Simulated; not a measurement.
A set of 12 reactions (redistribution), with CCSD(T)/CBS values in kJ/mol:

| reaction | ΔE |
| --- | --- |
| `[SiH3]NBS` + `C[SiH](F)[SnH3]` → `C[SiH](F)BS` + `[SiH3][NH][SnH3]` | 139.1 |
| `[BH2][AlH][CH3]` + `BO[Si](C)(F)S` → `B[O][AlH][BH2]` + `C[Si](C)(F)S` | -42.9 |
| `CBC1=CB1` + `BS[SiH2]C` → `BS[SiH2]BC` + `CC1=CB1` | 94.9 |
| `NB(S)Br` + `C[SiH2][SiH2]Br` → `NB(Br)Br` + `C[SiH2][SiH2]S` | 24.9 |
| `N[SiH](O)C=S` + `B[SiH2]B` → `N[SiH2]C=S` + `B[SiH2]BO` | -29.7 |
| `CC[Si](N)(O)F` + `F/C=C/[SiH3]` → `N[Si](O)(F)F` + `CC/C=C/[SiH3]` | -200.1 |
| `C#C[SiH](F)F` + `[SiH3]OB(Cl)Cl` → `F[SiH](F)O[SiH3]` + `C#CB(Cl)Cl` | -11.4 |
| `C[Si](N)(F)Cl` + `C[O][SnH2][SeH]` → `CO[Si](N)(F)Cl` + `[CH3][SnH2][SeH]` | -70.6 |
| `[F][Sn]([F])([F])[O][SiH3]` + `N#[C][Ga]([Cl])[Cl]` → `N#[C][Sn]([F])([F])[F]` + `[SiH3][O][Ga]([Cl])[Cl]` | -0.7 |
| `OBB[SiH3]` + `[SiH3]SS` → `[SiH3]BS[SiH3]` + `OBS` | -230.8 |
| `N[CH2][InH2]` + `OC[CH2][SnH3]` → `OC[CH2][InH2]` + `N[CH2][SnH3]` | -28.8 |
| `[SiH3]Br` + `O[Si@]1(Cl)O[C@@H]1F` → `Cl[SiH2]Br` + `O[Si@H]1O[C@H]1F` | -1.5 |

Gas-phase electronic energies from the program, PBE0-D4/def2-TZVP geometries. CBS: MP2 limit from def2 TZ/QZ plus the TZ coupled-cluster correction, frozen cores. Double bonds are as drawn, so ΔE can hold a change between cis and trans. Functionals use def2-TZVPP. B3LYP here is the variant with VWN-RPA as its local correlation; programs differ in this. Elements past krypton have def2 core potentials. For Br, Ga, In, Se, Sn outer-core shells are correlated without core-valence functions, which leaves a few kJ/mol of doubt a bond. Scalar relativity is left out up to krypton. Each species was taken in one conformer, which may not be the lowest. Close contacts that the SMILES don't draw, and that count in the energies: In···O 2.48 Å in `OC[CH2][InH2]`.

**Question.** Give the mean, mean absolute and largest difference (level minus CCSD(T)/CBS, kJ/mol) for: PBE-D4, B3LYP-D4, r2SCAN, PBE0, HF/def2-TZVPP, SCS-MP2/def2-TZVPP, CCSD/def2-TZVPP, CCSD(T)/def2-TZVPP, HF/def2-QZVPP, MP2/def2-QZVPP, SCS-MP2/def2-QZVPP, HF/CBS(def2), MP2/CBS(def2), CCSD/CBS(def2). (An estimate is asked.)

**Answer.** The program gave:
```tsv
level	mean	mean absolute	largest
PBE-D4	2.9	7.5	28.6
B3LYP-D4	2.3	4.5	14.4
r2SCAN	1.8	4.1	13.7
PBE0	2.3	5.0	16.8
HF/def2-TZVPP	1.7	6.5	-14.3
SCS-MP2/def2-TZVPP	-1.4	2.9	-7.3
CCSD/def2-TZVPP	-0.5	2.3	-6.9
CCSD(T)/def2-TZVPP	-0.9	2.5	-6.4
HF/def2-QZVPP	1.7	6.9	-14.2
MP2/def2-QZVPP	-1.7	3.5	-12.6
SCS-MP2/def2-QZVPP	-1.0	2.3	-5.9
HF/CBS(def2)	1.7	7.0	-14.1
MP2/CBS(def2)	-1.3	3.2	-10.4
CCSD/CBS(def2)	0.4	1.7	4.4
```

The largest T1 diagnostic in the set is 0.016, for `B[SiH2]BO` (customary mark 0.02).

CCSD(T)/CBS is a level of theory with its own doubt, and the functionals carry their triple-zeta basis error, so these figures describe this set and don't rank the functionals.

Wall times of runs on species here (5 to 15 atoms): PBE-D4/def2-TZVPP single point (48 runs), 0.8 to 15 s each on 2 to 8 threads, plus one NVIDIA H100 GPU for 2 of the runs; PBE0-D4/def2-TZVPP single point (48 runs), 0.85 to 18 s each on 2 to 8 threads, plus one NVIDIA H100 GPU for 2 of the runs; MP2/def2-QZVPP single point (44 runs), 3.5 to 50 s each on 2 to 8 threads, plus one NVIDIA H100 GPU for 3 of the runs; CCSD(T)/def2-QZVPP single point (4 runs), 17 to 89 s each on 2 to 4 threads, plus one NVIDIA H100 GPU for 3 of the runs; CCSD(T)/def2-TZVPP single point (48 runs), 3.8 s to 20 min each on 2 to 8 threads, plus one NVIDIA H100 GPU for 5 of the runs; PBE0-D4/def2-TZVP vibrational analysis (40 runs), 20 s to 7.6 min each on 2 to 8 threads. They ran on various AMD EPYC, Arm Neoverse and Intel Xeon processors (where recorded). Some hosts and some GPUs were shared, and the program was a development build.
